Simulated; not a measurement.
A geometry optimisation was started from the structure below. [TeCl4]+, multiplicity 2.

```xyz
5

Te    -0.0076    -0.0079     0.6841
Cl     1.2208    -1.5430    -0.5741
Cl     1.8652     1.5063     0.2283
Cl    -1.1858     1.5389    -0.5249
Cl    -1.8925    -1.4943     0.1866
```
Charge +1, spin multiplicity 2.

Calculation: PBE0/def2-TZVP with def2 ECPs, unrestricted.

After 14 energy evaluations the energy has fallen by 15.8 kcal/mol and the intended bonds are there, in a shape that is four-coordinate with largest angles of 159° and 100°, with a short Cl···Cl contact of 2.75 Å. The end point (C1): minimum.

Final geometry:
```xyz
5

Te    -0.3029    -0.0326     0.6702
Cl     1.2210    -1.0595    -0.7324
Cl     2.1956     1.2628     0.3640
Cl    -1.2037     1.4631    -0.7580
Cl    -1.9100    -1.6337     0.4562
```

No other multiplicity that converged ends lower. At the end point <S²> = 0.76. Spin–orbit coupling is left out, which matters for heavy atoms. Bonds are judged by distance (1.2 times the sum of covalent radii, 1.32 for bridging hydrogen, 1.5 where pieces are held stiffly; atoms across a flat four-ring of two O, N, S or halogen bridges, and doubly bridged s-block atoms, are not joined).
